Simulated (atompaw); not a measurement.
**u(r) = r·R(r): atom against pseudo-atom (Am)**

Columns: radius, all-electron u(r) and pseudo u(r) of the 6s shell (level -54.26 eV) of americium in the configuration [Xe] 4f14 5d10 5f6 6s2 6p6 6d1 7s2 7p0; LDA (PW92), scalar-relativistic, PAW (atompaw) scheme, atompaw 4.2.0.5.

| r (bohr) | all-electron | pseudo |
| --- | --- | --- |
| 0.115 | -0.2669 | 0.2498 |
| 0.231 | 0.3998 | 0.4899 |
| 0.346 | -0.0404 | 0.7051 |
| 0.462 | -0.5336 | 0.8902 |
| 0.577 | -0.5063 | 1.0356 |
| 0.692 | -0.1452 | 1.1395 |
| 0.808 | 0.2930 | 1.2019 |
| 0.923 | 0.6523 | 1.2240 |
| 1.038 | 0.8891 | 1.2114 |
| 1.154 | 1.0101 | 1.1692 |
| 1.269 | 1.0386 | 1.1052 |
| 1.385 | 1.0041 | 1.0249 |
| 1.500 | 0.9316 | 0.9351 |
| 1.615 | 0.8391 | 0.8392 |
| 1.731 | 0.7386 | 0.7386 |
| 1.846 | 0.6401 | 0.6401 |
| 1.962 | 0.5467 | 0.5467 |
| 2.077 | 0.4628 | 0.4628 |
| 2.192 | 0.3886 | 0.3886 |
| 2.308 | 0.3235 | 0.3235 |
| 2.423 | 0.2682 | 0.2682 |
| 2.538 | 0.2214 | 0.2214 |
| 2.654 | 0.1817 | 0.1817 |
| 2.769 | 0.1489 | 0.1489 |
| 2.885 | 0.1214 | 0.1214 |
| 3.000 | 0.0990 | 0.0990 |

Question: How many radial nodes do the two functions have?

Answer: The all-electron 6s function has n − l − 1 = 5 (the table is too coarse to show those close to the nucleus); the pseudo-wave has 0, since the states of the same l below it are removed with the core.

Question: At about which radius was the pseudo-wave matched?

Answer: 1.65 bohr, where the columns begin to agree (steps of 0.12 bohr).

Question: Where does each function peak?

Answer: Outermost all-electron maximum near 1.27 bohr, pseudo maximum near 0.92 bohr (to the table’s step).

Question: Is the pseudo-wave norm-conserving?

Answer: No, it belongs to a PAW set: the norm inside the radius is not constrained, and the difference is carried by the augmentation charge.

Timing: the atompaw run behind this took 16 s of wall time on one thread (processor not recorded).
